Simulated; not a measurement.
Md+, configuration [Rn] 5f13 7s1 (the NIST ground configuration). All-electron calculation, non-relativistic Kohn-Sham, LDA (Slater exchange, Perdew-Wang correlation), spin-unpolarised, spherical densities, point nucleus; relativity is left out, which matters for an element this heavy. Program: a radial shooting solver on a logarithmic mesh with Libxc functionals.

Radial electron density D(r) = 4 pi r^2 rho(r):

```
   r/bohr * D(r) (the largest magnitude, 190, reaches the edge; | marks zero)
0.0005871 |*
 0.000815 | *
 0.001131 |  *
 0.001571 |    *
  0.00218 |       *
 0.003027 |            *
 0.004235 |                    *
  0.00588 |                            *
 0.008162 |                                   *
  0.01133 |                                     *
  0.01573 |                                   *
  0.02201 |                                   *
  0.03055 |                                            *
  0.04241 |                                                      *
  0.05888 |                                                   *
  0.08174 |                                                *
   0.1135 |                                                      *
   0.1588 |                                           *
   0.2204 |                                       *
    0.306 |                                     *
   0.4247 |                 *
   0.5896 |               *
   0.8185 |           *
    1.145 |     *
     1.59 |  *
    2.207 |*
    3.064 *
    4.253 *
    5.905 *
    8.262 *
    11.47 *
```

D(r) has 5 maxima, at r = 0.0113, 0.0463, 0.114, 0.263, 0.624 bohr, and minima at 0.0189, 0.0748, 0.195, 0.502 bohr, inside which lie 1.90, 11.37, 31.28, 62.15 electrons.

Run time: the run behind this took 0.15 s of wall time on one thread (processor not recorded).
